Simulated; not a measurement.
A set of 12 reactions (redistribution), with CCSD(T)/CBS values in kJ/mol:

```csv
reaction,ΔE
`[SiH3]BCl` + `CN[SiH](Cl)OC` → `CN[SiH]([SiH3])Cl` + `COBCl`,-51.3
`N[SiH2][SiH2]N` + `C=C[Si](N)(Cl)OC` → `CO[SiH2][SiH2]N` + `C=C[Si](N)(N)Cl`,1.3
`C=C[Si](C)(F)Cl` + `O[SiH2][O][AlH2]` → `C[Si](F)(Cl)[O][AlH2]` + `C=C[SiH2]O`,-4.1
`[SiH3][SiH2][GeH2][SiH2][GeH3]` + `[SiH3][SiH2][SiH2][GeH2][SiH2][GeH3]` → `[SiH3][SiH2][SiH2][GeH2][SiH2][SiH3]` + `[GeH3][SiH2][GeH2][SiH2][GeH3]`,-0.4
`[OH][GaH][SeH]` + `CB(F)CCl` → `Cl[CH2][GaH][SeH]` + `CB(O)F`,-70.6
`C=C1N[SiH2]1` + `ClC[SiH](Cl)I` → `C=C1N[SiH]1I` + `ClC[SiH2]Cl`,-6.1
`C[SiH2][AlH][O][SiH3]` + `CN(C)[SiH3]` → `[CH3][AlH][O][SiH3]` + `C[SiH2]N(C)[SiH3]`,-133.6
`[SiH]S` + `[SiH3]OB(O[SiH3])O[SiH3]` → `[SiH3]O[Si]S` + `[SiH3]OBO[SiH3]`,-3.4
`[F][Al]([Br])[Br]` + `CC/C=C/[SiH3]` → `C[CH2][Al]([F])[Br]` + `[SiH3]/C=C/Br`,177.8
`[BH2][GeH2][O][SiH2]F` + `C[SiH3]` → `[BH2][GeH2][SiH3]` + `CO[SiH2]F`,106.8
`[SiH3][SiH2][GeH2][SiH2][GeH3]` + `[SiH3][GeH2][GeH2][GeH3]` → `[SiH3][SiH2][GeH2][GeH2][GeH2][SiH3]` + `[GeH3][SiH2][GeH3]`,-2.2
`C=C[SiH](Cl)N[SiH2]Cl` + GeH₄ → `C=C[SiH2]Cl` + `Cl[SiH2][NH][GeH3]`,62.2
```

Gas-phase electronic energies from the program, PBE0-D4/def2-TZVP geometries. CBS: MP2 limit from def2 TZ/QZ plus the TZ coupled-cluster correction, frozen cores. This one scheme is used for every species. Double bonds are as drawn, so ΔE can hold a change between cis and trans. DFT in def2-TZVPP. B3LYP here is the variant with VWN-RPA as its local correlation; programs differ in this. Elements past krypton have def2 core potentials. For Br, Ga, Ge, I, Se outer-core shells are correlated without core-valence functions, which leaves a few kJ/mol of doubt a bond. Scalar relativity is left out up to krypton. Each species was taken in one conformer, which may not be the lowest.

Question: Give the mean, mean absolute and largest difference (level minus CCSD(T)/CBS, kJ/mol) for: r2SCAN-D4, PBE0-D4, ωB97M-V, PBE, r2SCAN, PBE0, B3LYP, MP2/def2-TZVPP, SCS-MP2/def2-TZVPP, HF/def2-QZVPP, SCS-MP2/def2-QZVPP, HF/CBS(def2), MP2/CBS(def2), CCSD/CBS(def2). (Estimate.)

Answer: The calculation gave: 
```json
{"level": "r2SCAN-D4", "mean": "-0.4", "mean absolute": "3.1", "largest": "-6.0"}
{"level": "PBE0-D4", "mean": "-0.6", "mean absolute": "5.0", "largest": "17.0"}
{"level": "ωB97M-V", "mean": "-0.4", "mean absolute": "1.8", "largest": "-5.3"}
{"level": "PBE", "mean": "-2.9", "mean absolute": "8.3", "largest": "25.1"}
{"level": "r2SCAN", "mean": "-0.7", "mean absolute": "3.0", "largest": "-6.0"}
{"level": "PBE0", "mean": "-1.1", "mean absolute": "5.2", "largest": "18.3"}
{"level": "B3LYP", "mean": "-1.6", "mean absolute": "4.3", "largest": "-9.5"}
{"level": "MP2/def2-TZVPP", "mean": "-0.1", "mean absolute": "2.5", "largest": "9.3"}
{"level": "SCS-MP2/def2-TZVPP", "mean": "0.3", "mean absolute": "3.1", "largest": "10.9"}
{"level": "HF/def2-QZVPP", "mean": "3.7", "mean absolute": "7.2", "largest": "21.6"}
{"level": "SCS-MP2/def2-QZVPP", "mean": "0.3", "mean absolute": "3.2", "largest": "11.6"}
{"level": "HF/CBS(def2)", "mean": "3.7", "mean absolute": "7.3", "largest": "21.7"}
{"level": "MP2/CBS(def2)", "mean": "-0.4", "mean absolute": "2.9", "largest": "-12.2"}
{"level": "CCSD/CBS(def2)", "mean": "0.6", "mean absolute": "1.2", "largest": "4.0"}
```

The largest T1 diagnostic in the set is 0.016, for `[SiH]S` (customary mark 0.02).

CCSD(T)/CBS is a level of theory with its own doubt, and the functionals carry their triple-zeta basis error, so these figures describe this set and don't rank the functionals.

Wall times of runs on species here (4 to 20 atoms): PBE0-D4/def2-TZVPP single point (47 runs), 0.7 to 8.5 s each on 2 to 6 threads, plus one NVIDIA H100 GPU for 13 of the runs; B97M-V/def2-TZVPP single point (33 runs), 2.3 to 23 s each on 2 to 6 threads, plus one NVIDIA H100 GPU for 8 of the runs; wB97M-V/def2-TZVPP single point (47 runs), 2.7 to 23 s each on 2 to 6 threads, plus one NVIDIA H100 GPU for 13 of the runs; MP2/def2-QZVPP single point (42 runs), 4 to 49 s each on 2 to 6 threads, plus one NVIDIA H100 GPU for 13 of the runs; PBE0-D4/def2-TZVP relaxation (47 runs), 2.5 s to 4.5 min each on 2 to 6 threads, plus one NVIDIA H100 GPU for 13 of the runs; PBE0-D4/def2-TZVP vibrational analysis (28 runs), 17 s to 6.6 min each on 2 to 4 threads, plus one NVIDIA H100 GPU for 3 of the runs. They ran on various AMD EPYC, Arm Neoverse and Intel Xeon processors (where recorded). Some hosts and some GPUs were shared with other jobs. The program was a development build.
